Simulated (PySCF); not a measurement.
Someone meant to run DF-M06L/def2-SV(P) in PySCF on I$_{4}$Si (SMILES I[Si](I)(I)I), singlet, geometry from GFN2-xTB (core potentials on I).

Input for PySCF:
```python
from pyscf import gto, scf, dft

mol = gto.Mole()
mol.atom = '''
    I     2.210322   -1.014664    0.441316
    Si   -0.000000    0.000000   -0.000000
    I    -1.447687   -1.644300   -1.144686
    I    -1.042494    0.666866    2.139701
    I     0.279859    1.992099   -1.436332
'''
mol.basis = 'def2-sv(p)'
mol.ecp = {'I': 'def2-sv(p)'}
mol.charge = 0
mol.spin = 0
mol.verbose = 4
mol.build()

mf = dft.RKS(mol)
mf.xc = 'm066l'
mf = mf.density_fit(auxbasis='def2-universal-jkfit')
mf.kernel()
```

It wrote (shortened):

```
[INPUT] Mole.unit = angstrom
[INPUT] Symbol           X                Y                Z      unit          X                Y                Z       unit  Magmom
[INPUT]  1 I      2.210322000000  -1.014664000000   0.441316000000 AA    4.176903227101  -1.917437068456   0.833966374389 Bohr   0.0
[INPUT]  2 Si     0.000000000000   0.000000000000   0.000000000000 AA    0.000000000000   0.000000000000   0.000000000000 Bohr   0.0
[INPUT]  3 I     -1.447687000000  -1.644300000000  -1.144686000000 AA   -2.735731944093  -3.107276666622  -2.163143038624 Bohr   0.0
[INPUT]  4 I     -1.042494000000   0.666866000000   2.139701000000 AA   -1.970028146502   1.260194101784   4.043448878458 Bohr   0.0
[INPUT]  5 I      0.279859000000   1.992099000000  -1.436332000000 AA    0.528856863495   3.764521523020  -2.714274103949 Bohr   0.0

nuclear repulsion = 791.343904729654
number of shells = 48
number of NR pGTOs = 280
number of NR cGTOs = 122
basis = def2-sv(p)
ecp = {'I': 'def2-sv(p)'}

******** <class 'pyscf.df.df_jk.DFRKS'> ********
method = DFRKS
initial guess = minao
damping factor = 0
level_shift factor = 0
DIIS = <class 'pyscf.scf.diis.CDIIS'>
diis_start_cycle = 1
diis_space = 8
diis_damp = 0
SCF conv_tol = 1e-09
SCF conv_tol_grad = None
SCF max_cycles = 50
direct_scf = False
XC library pyscf.dft.libxc version 7.1.2
    S. Lehtola, C. Steigemann, M. J. T. Oliveira, and M. A. L. Marques,  SoftwareX 7, 1–5 (2018)
XC functionals = m066l
Traceback (most recent call last):
  File "input.py", line 21, in <module>
  File "<string>", line 2, in kernel
  File "site-packages/pyscf/scf/hf.py", line 2089, in scf
  File "site-packages/pyscf/dft/rks.py", line 556, in dump_flags
  File "site-packages/pyscf/dft/rks.py", line 367, in dump_flags
  File "site-packages/pyscf/dft/libxc.py", line 301, in xc_reference
  File "site-packages/pyscf/dft/libxc.py", line 1435, in _get_xc
  File "site-packages/pyscf/dft/libxc.py", line 1426, in _get_system_xc
  File "site-packages/pyscf/dft/libxc.py", line 1279, in __init__
  File "site-packages/pyscf/dft/libxc.py", line 686, in parse_xc
  File "site-packages/pyscf/dft/libxc.py", line 637, in parse_token
KeyError: "LibXCFunctional: name 'M066L' not found."
```

**Question.** Find the mistake and give the fix.

**Answer.** The functional is misspelt as m066l. The program stops before any SCF cycle: `KeyError: "LibXCFunctional: name 'M066L' not found."`. Mend: type m06l.
```diff
 mf = dft.RKS(mol)
-mf.xc = 'm066l'
+mf.xc = 'm06l'
 mf = mf.density_fit(auxbasis='def2-universal-jkfit')
```
The mended run converges to -1481.02715 Eh.
